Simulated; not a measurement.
Consider the ligand exchange at a B–C bond: `CBC1[SiH2][SiH2]1` + `C=N` → `C=NBC` + `C1[SiH2][SiH2]1`.

Isolated molecules relaxed with PBE0-D4/def2-TZVP; ΔE leaves out vibrations. CCSD(T)/CBS adds triple-zeta CCSD(T) − MP2 to the extrapolated MP2 energy (def2 sets, frozen cores). This one scheme is used for every species. DFT in def2-TZVPP. B3LYP here is the variant with VWN-RPA as its local correlation; programs differ in this. One conformer a species, not always the lowest.

```tsv
level	ΔE (kJ/mol)	difference from CCSD(T)/CBS
PBE-D4	-69.3	-18.7
r2SCAN-D4	-66.5	-15.9
B97M-V	-62.0	-11.4
B3LYP-D4	-68.3	-17.7
r2SCANh-D4	-64.0	-13.4
r2SCAN0-D4	-60.7	-10.1
CAM-B3LYP-D4	-68.0	-17.4
B2PLYP	-64.9	-14.3
PBE0	-65.6	-15.0
B3LYP	-75.8	-25.2
CAM-B3LYP	-72.5	-21.9
SCS-MP2/def2-TZVPP	-50.2	0.4
CCSD/def2-TZVPP	-51.4	-0.8
MP2/def2-QZVPP	-48.7	1.9
MP2/CBS(def2)	-48.7	1.9
CCSD/CBS(def2)	-51.5	-0.9
CCSD(T)/CBS	-50.6	0
```

Largest T1 diagnostic among the species: 0.014.

From BLYP to BHLYP (50 % exact exchange), in def2-TZVPP and without D4, ΔE moves by +15.3 kJ/mol. Leaving LDA and LC-ωPBE aside and taking each functional with its dispersion term where it has one, the values, not all of them listed here, spread over 19.4 kJ/mol, from BLYP-D4 to PBE-QIDH. LDA lies −7.1 kJ/mol from PBE without D4.

CCSD(T)/CBS has its own doubt, a few kJ/mol and more with outer-core shells, so smaller differences from it don't rank the levels.

Wall-clock times of runs on species here (5 to 14 atoms): BLYP-D4/def2-TZVPP single point (4 runs), 0.9 to 2.8 s each; r2SCAN-D4/def2-TZVPP single point (4 runs), 2.2 to 6.5 s each; B97M-V/def2-TZVPP single point (4 runs), 3.2 to 12 s each; PBE0-D4/def2-TZVP vibrational analysis (4 runs), 11 s to 3.6 min each. They ran on 2 to 4 threads of various AMD EPYC, Arm Neoverse and Intel Xeon processors (where recorded). Some hosts were shared, and the program was a development build.
